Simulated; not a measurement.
Reactions of AsGeH5O, SMILES `O[AsH][GeH3]`.

Program: an electronic-structure code. Geometries: PBE0-D4/def2-TZVP. ΔE: electronic, gas phase. CBS: MP2 limit from def2 TZ/QZ plus the TZ coupled-cluster correction, frozen cores. This one scheme is used for every species. Double bonds are as drawn, so ΔE can hold a change between cis and trans. DFT in def2-TZVPP. Elements past krypton have def2 core potentials. For As, Ge, Sb outer-core shells are correlated without core-valence functions, which leaves a few kJ/mol of doubt a bond. Scalar relativity is left out up to krypton. One conformer a species, not always the lowest.

```tsv
reaction	B2PLYP (eV)	CCSD(T)/CBS(def2) (eV)
`O[AsH][GeH3]` → `O[AsH2]` + `[GeH2]`	2.01	2.09
`O[AsH][GeH3]` + H₂ → `O[AsH2]` + GeH₄	0.09	0.14
`O[AsH][GeH3]` + `CN[SiH2]O` → `C[N]([GeH3])[SiH2]O` + `O[AsH2]`	0.30	0.23
`O[AsH][GeH3]` + stibine → `[GeH3][AsH][SbH2]` + H₂O	-0.92	-1.12
`O[AsH][GeH3]` + `[SiH3][SiH2]S` → `S[SiH2][SiH2][GeH3]` + `O[AsH2]`	0.13	0.06
`O[AsH][GeH3]` + CH₃NH₂ → `CN[AsH]O` + GeH₄	0.20	0.19
`O[AsH][GeH3]` + `C=[N][SbH2]` → `[GeH3][AsH][SbH2]` + `C=NO`	0.57	0.49
`O[AsH][GeH3]` + `NS` → `N[AsH]O` + `[SH][GeH3]`	-1.23	-1.23
`O[AsH][GeH3]` + `C[SiH2][SiH](O)O` → `O[SiH](O)[GeH3]` + `C[SiH2][AsH]O`	-0.11	-0.14
`O[AsH][GeH3]` + `O[SiH](O)/C=C/[SiH3]` → `O[SiH](O)/C=[CH]\[GeH3]` + `O[AsH][SiH3]`	0.30	0.24
```

Largest T1 diagnostic: 0.015, for `C=[N][SbH2]`.

Wall times of runs on species here (2 to 14 atoms): PBE0-D4/def2-TZVPP single point (25 runs), 0.05 to 29 s each on 2 to 4 threads, plus one NVIDIA H100 GPU for 4 of the runs; PBE0-D4/def2-TZVP vibrational analysis (18 runs), 0.15 s to 2.4 min each on 2 to 4 threads. They ran on various AMD EPYC, Arm Neoverse and Intel Xeon processors (where recorded). Some hosts and some GPUs were shared, so the times are rough. The program was a development build.
